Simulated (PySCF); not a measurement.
Frontier orbitals and the lowest excitations

WCp(GeH3)(CO)3, C8H8GeO3W (singlet state).
Geometry (PBE0-D3(BJ)/def2-SVP, Å), atoms numbered from 1 in this order:
```xyz
21
C8H8GeO3W angstrom
W     -0.4257    0.0046   -0.3370
C     -1.3549   -0.6948    1.6849
C     -1.3211    0.7372    1.6866
C      0.0425    1.1415    1.6804
C      0.8491   -0.0322    1.6770
C     -0.0133   -1.1645    1.6802
H     -2.2482   -1.3162    1.7157
H     -2.1841    1.3995    1.7224
H      0.4129    2.1655    1.6897
H      1.9378   -0.0593    1.6992
H      0.3033   -2.2065    1.6863
Ge     2.0352   -0.0073   -1.3872
H      2.7978   -1.2721   -0.9236
H      2.8262    1.2177   -0.8659
H      2.0874    0.0276   -2.9267
C     -0.1926    1.5883   -1.5165
O     -0.0575    2.5460   -2.1436
C     -2.1790    0.0219   -1.2844
O     -3.2082    0.0344   -1.7971
C     -0.2104   -1.5785   -1.5211
O     -0.0841   -2.5368   -2.1489
```

Level of theory: TDDFT B3LYP/def2-SVPD, vertical, gas phase, core orbitals frozen in the response, def2 core potentials past Kr in PySCF 2.14.0, density-fitted response routines. Spin–orbit coupling is left out.

Kohn–Sham orbitals with the atoms that hold most of them (Löwdin shares over 4%, at most four atoms; ? is withheld):

```
orbital  ε (eV)                               atoms
 HOMO-3   -8.29      C6 21%, C4 21%, C3 12%, C2 11%
 HOMO-2   -7.44    Ge12 27%, W1 26%, H14 6%, H13 6%
 HOMO-1   -6.59     W1 48%, C18 10%, O19 9%, C20 6%
   HOMO   -6.42                                   ?
   LUMO   -1.71                                   ?
 LUMO+1   -1.52  C16 23%, C20 23%, O17 16%, O21 16%
 LUMO+2   -0.96    C5 12%, C20 12%, C16 10%, O21 9%
```

Q: Give the leading atoms of the LUMO.

A: C18 (bonded to O and W) 22%; O19 (bonded to C) 15%; Ge12 (bonded to W and 3 H) 14%; W1 (bonded to 8 C and Ge) 14%.

Q: Which atoms hold the HOMO, and with what shares?

A: W1 (bonded to 8 C and Ge) 46%; C16 (bonded to O and W) 10%; C20 (bonded to O and W) 10%; O17 (bonded to C) 8%. By element: tungsten 46%, carbon 19% or more, oxygen 8% or more.

Q: The HOMO–LUMO gap is 4.71 eV. Where does the response calculation put the lowest singlet, and from which orbitals?

A: S1 is at 3.67 eV (f = 0.0008), 1.04 eV below the gap, made of HOMO-1→LUMO (98%). Its leading pair isn't HOMO and LUMO; the energies of that pair differ by 4.87 eV. Without the coupling terms of the response equations the lowest excitation would equal the gap.

Q: Give energy, strength and leading configuration of S1, S2 and S3, and follow the Löwdin shares of the leading atoms from the occupied to the empty orbital.

A: 
- S1 (3.67 eV, f 0.0008), HOMO-1→LUMO (98%): W1 48% → 14%, C18 10% → 22%, O19 9% → 15%; the Löwdin share of tungsten is 48% in HOMO-1 and 14% in LUMO
- S2 (3.75 eV, f 0.0089), HOMO→LUMO (93%): W1 46% → 14%, C16 10% → at most 14%, C18 at most 8% → 22%, O19 at most 8% → 15%; the Löwdin share of tungsten is 46% in HOMO and 14% in LUMO
- S3 (3.88 eV, f 0.0002), HOMO-1→LUMO+1 (98%): W1 48% → at most 17%, C18 10% → at most 17%, C16 at most 6% → 23%, C20 6% → 23%; the Löwdin share of tungsten is 48% in HOMO-1 and at most 17% in LUMO+1

Timing: the TDDFT B3LYP/def2-SVPD run behind this (21 atoms in its input) took 2.5 min of wall time on 2 threads of Intel Xeon at 2.8 GHz, with a peak memory of 2.7 GiB. The host was shared, so the time is rough.
